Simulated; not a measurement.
Results of a calculation; reference values are marked as such.
Lv0.5+, configuration [Rn] 5f14 6d(up 5, down 4.5) 7s2 7p4 (fractional occupations, a model configuration).

Level of theory: scalar-relativistic Kohn-Sham, r2SCAN, spin-polarised, spherical densities, finite nucleus; open shells are filled with parallel spins first (spin-orbit coupling, left out, can overturn this in heavy ions); meta-GGA in the generalised Kohn-Sham scheme; Fermi nuclear charge, rms radius 6.12 fm (estimated from 0.836 A^(1/3) + 0.57 fm) (a radial shooting solver on a logarithmic mesh with Libxc functionals).

Energy parts (eV):
| part | energy |
|---|---|
| total | -1405509.37 |
| kinetic | 1924759.46 |
| electron-nucleus | -3802438.43 |
| Hartree | 492021.26 |
| exchange-correlation | -19851.66 |

Orbitals (lengths in bohr, moments of r in powers of bohr; <r^-3> diverges for s and p1/2):
orbital  occ.  eigenvalue (eV)   <1/r>  <r^-3>
1s up       1        -212210.8   206.4       -
1s down     1        -212210.7   206.4       -
2s up       1        -44062.55   48.70       -
2s down     1        -44062.50   48.70       -
2p up       3        -32183.89   32.97  138400
2p down     3        -32183.84   32.97  138400
3s up       1        -11948.50   17.14       -
3s down     1        -11948.47   17.14       -
3p up       3        -8790.561   12.94   37080
3p down     3        -8790.538   12.94   37080
3d up       5        -7013.984   11.53    3061
3d down     5        -7013.945   11.53    3061
4s up       1        -3498.765   7.450       -
4s down     1        -3498.712   7.450       -
4p up       3        -2477.479   5.914   10960
4p down     3        -2477.441   5.914   10960
4d up       5        -1800.110   5.261   858.1
4d down     5        -1800.062   5.261   858.1
4f up       7        -1191.462   4.881   200.8
4f down     7        -1191.411   4.881   200.8
5s up       1        -953.3895   3.524       -
5s down     1        -953.2412   3.524       -
5p up       3        -612.7988   2.837    3182
5p down     3        -612.6831   2.836    3181
5d up       5        -361.9027   2.434   224.5
5d down     5        -361.7913   2.434   224.5
6s up       1        -199.7741   1.647       -
6s down     1        -199.4444   1.648       -
5f up       7        -134.0425   2.021   40.61
5f down     7        -133.8820   2.021   40.64
6p up       3        -102.6309   1.262   704.0
6p down     3        -102.2004   1.262   704.8
6d up       5         -33.0010  0.9285   33.97
6d down   4.5         -32.3686  0.9342   34.39
7s up       1         -27.5888  0.6660       -
7s down     1         -26.2001  0.6791       -
7p up       3          -9.9515  0.4445   78.42
7p down     1          -8.1141  0.4367   76.26

The highest occupied level is 7p down at -8.114 eV. Summed over all electrons, <r^2> = 89.36 bohr^2, which gives a Langevin (diamagnetic) susceptibility term of -70.8 x 10^-6 cm^3/mol. The electron density at the nucleus is 5.914e+07 e/bohr^3 (large components only). The spin density at the nucleus is -251.9 e/bohr^3 (1s -7.2, 2s -1.3, 3s 7.7, 4s 8.6, 5s 1.5, 6s -44.2, 7s -217.1). The density falls to 0.001 e/bohr^3 at r = 4.69 bohr.

Run time: the run behind this took 0.36 s on one thread (processor not recorded).
